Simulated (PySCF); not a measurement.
Substituent effects on heavy-element NMR

GIAO PBE0/pcSseg-1 with x2c-TZVPall-2c (s decontracted) on the heavy atoms, X2C, PBE0-D3(BJ)/def2-SVP geometries, gas phase, PySCF. M is the heaviest atom of each compound, L the lightest kind of atom bonded to it; the spin change is spin–orbit less spin-free X2C; one conformer each, equivalent atoms averaged; a dash stands where the basis or a missing run makes a value unusable.

Known, with spin–orbit coupling:
```tsv
compound	M	σ(M), ppm	δ(M), ppm (reference)	L	σ(L), ppm	spin change at L, ppm	size of Vzz(M), au	ρ(M) less the first compound's, bohr⁻³
Ru(CNMe)2(CO)3	Ru	756	-2556 (RuO4)	C	15.8	+14.1	1.81	–
```

**Question.** Order these by σ(Ru) at this level, least shielded first.
A. Ru(PH3)2(CO)3
B. Ru(AsH3)2(CO)3
C. Ru(NH3)2(CO)3

**Answer.** C (-807 ppm), B (630 ppm), A (954 ppm).

All values:
```tsv
compound	M	σ(M), ppm	δ(M), ppm (reference)	L	σ(L), ppm	spin change at L, ppm	size of Vzz(M), au	ρ(M) less the first compound's, bohr⁻³
Ru(NH3)2(CO)3	Ru	-807	-995 (RuO4)	C	-37.7	+9.5	2.35	-1.3
Ru(AsH3)2(CO)3	Ru	630	-2430 (RuO4)	C	-31.0	+11.0	3.76	-1.1
Ru(PH3)2(CO)3	Ru	954	-2754 (RuO4)	C	-29.6	+11.1	3.23	-0.7
```

Time and hardware: 8 timed runs behind this (inputs of 15 to 19 atoms) needed 2.1 to 22 min of wall time each (median 7 min), on one thread of Arm Neoverse V1. The hosts were shared, so the times are rough.
